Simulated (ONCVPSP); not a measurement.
Pseudopotential generation for Bi (Z = 83): ONCV, PBE, scalar-relativistic.

ONCVPSP 4.0.1 input, shortened (lines: element, Z, core and valence counts, functional; n l f; lmax; l rc ep ncon nbas qcut; lloc lpopt rc5 dvloc0; l nproj debl; icmod fcfact rcfact), PBE, scalar-relativistic:

```
  Bi 83.00   13    2        4      upf
    1    0    2.00
    2    0    2.00
    2    1    6.00
    3    0    2.00
    3    1    6.00
    3    2   10.00
    4    0    2.00
    4    1    6.00
    4    2   10.00
    4    3   14.00
    5    0    2.00
    5    1    6.00
    5    2   10.00
    6    0    2.00
    6    1    1.00
    2
    0    1.60    0.00    4    6    4.10
    1    2.20    0.00    3    7    3.70
    2    2.35    0.12    4    8    3.50
    4    5    1.25    3.00
    0    2    1.40
    1    1    2.80
    2    2    2.30
    1    0.40    0.00
```

(1) Does this generation succeed?

Results:

(1) No. ONCVPSP 4.0.1 stopped with "test_data: must have ncon+3 <= nbas <= ncon+5, l= 0": the input breaks a rule of the program on the basis size: nbas must lie between ncon + 3 and ncon + 5.

Run time: the ONCVPSP run behind this lasted 0.01 s of wall time on one thread (processor not recorded).
